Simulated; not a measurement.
The numbers below are computed, except where a source is named.
Task: The mean radii <r> (bohr) of the occupied orbitals of an atom or ion are listed with their occupations. Code: a radial shooting solver on a logarithmic mesh with Libxc functionals. Model: Dirac Kohn-Sham, BLYP, spin-unpolarised, spherical densities, finite nucleus; Fermi nuclear charge, rms radius of each element as measured or else 0.836 A^(1/3) + 0.57 fm.

orbital  occ.      <r>
1s1/2       2  0.01017
2s1/2       2  0.04172
2p1/2       2  0.03253
2p3/2       4  0.04556
3s1/2       2   0.1103
3p1/2       2   0.1021
3p3/2       4   0.1253
3d3/2       4   0.1069
3d5/2       6   0.1133
4s1/2       2   0.2368
4p1/2       2   0.2324
4p3/2       4   0.2750
4d3/2       4   0.2666
4d5/2       6   0.2781
4f5/2       6   0.2577
4f7/2       8   0.2631
5s1/2       2   0.4706
5p1/2       2   0.4790
5p3/2       4   0.5639
5d3/2       4   0.5995
5d5/2       6   0.6255
6s1/2       2   0.9763
6p1/2       2    1.048
5f5/2       6   0.7434
5f7/2       8   0.7618
6p3/2       3    1.291
7s1/2       1    2.639
6d3/2       4    1.804
6d5/2       6    1.988

Name the element and its charge. Open shells, if any, fill j = l - 1/2 first.

Result: Z = 110, darmstadtium, charge 0: Ds in [Hg] 5f14 6p5 6d10 7s1. The 1s radius gives Z: for a bare nucleus <r> = (2 gamma + 1)/(2Z) with gamma = sqrt(1 - (Z/c)^2), 0.009967 bohr for Z = 110, and screening makes it slightly larger (0.01017 here). The occupations add up to 110, and the charge is Z minus that.

Run time: the calculation behind this needed 0.25 s (wall time) on one thread (processor not recorded).
